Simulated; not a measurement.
The cluster Si6C⁻. Charge -1, multiplicity 2. Geometry PBE-D4/def2-SVPD.

```xyz
7

C     1.088    0.654   -0.692
Si   -1.919   -0.583    0.294
Si   -1.974    1.544    1.194
Si    0.221    0.807    0.937
Si    0.736   -1.270   -0.908
Si    1.860    0.375   -2.249
Si   -0.012   -1.528    1.425
```

LC-ωPBE has ω = 0.4 bohr⁻¹. At LC-ωPBE/def2-TZVPD the charge -1 doublet is spin-contaminated (final ⟨S²⟩ up to 0.84, 0.75 for a pure state). Another isomer (doublet) lies 0.83 eV lower at PBE0-D4/def2-TZVPD; other spin states weren't run for this one.

**Question.** Estimate the α-spin orbital energies around the gap (eV) with PBE-D4/def2-TZVPD, revPBE-D4/def2-TZVPD, r2SCAN-D4/def2-TZVPD, PBE0-D4/def2-TZVPD, LC-ωPBE/def2-TZVPD.

**Answer.** 
| orbital | PBE-D4/def2-TZVPD | revPBE-D4/def2-TZVPD | r2SCAN-D4/def2-TZVPD | PBE0-D4/def2-TZVPD | LC-ωPBE/def2-TZVPD |
| --- | --- | --- | --- | --- | --- |
| HOMO−5 | -2.60 | -2.56 | -2.84 | -3.60 | -6.04 |
| HOMO−4 | -2.27 | -2.23 | -2.50 | -3.13 | -5.37 |
| HOMO−3 | -1.70 | -1.66 | -1.89 | -2.50 | -4.61 |
| HOMO−2 | -1.33 | -1.29 | -1.49 | -2.07 | -4.13 |
| HOMO−1 | -1.18 | -1.14 | -1.35 | -1.95 | -4.07 |
| HOMO | -0.49 | -0.46 | -0.71 | -1.22 | -3.28 |
| LUMO | 0.41 | 0.46 | 0.41 | 1.01 | 2.75 |
| LUMO+1 | 0.86 | 0.92 | 0.92 | 1.50 | 3.27 |
| LUMO+2 | 1.20 | 1.25 | 1.28 | 1.80 | 3.50 |
| LUMO+3 | 1.41 | 1.46 | 1.53 | 2.10 | 3.91 |
| LUMO+4 | 2.19 | 2.24 | 2.43 | 2.79 | 4.26 |
| LUMO+5 | 2.42 | 2.47 | 2.69 | 3.06 | 4.45 |
| β HOMO | -1.04 | -1.00 | -1.19 | -1.75 | -3.78 |
| β LUMO | -0.05 | 0.01 | 0.05 | 0.59 | 2.40 |

Wall-clock times with 7 atoms in the input: PBE-D4/def2-TZVPD single point, 12 s; revPBE-D4/def2-TZVPD single point, 12 s; r2SCAN-D4/def2-TZVPD single point, 28 s; PBE0-D4/def2-TZVPD single point, 29 s; LC-wPBE/def2-TZVPD single point, 36 s. They ran on 4 threads of Arm Neoverse V1. Launch command: `dft run in.yaml --threads 4 --pin off --events-out ev --progress --plain --max-ram 4787MiB`. Each time covers all that its run computed. The hosts were shared, and the program was a development build.
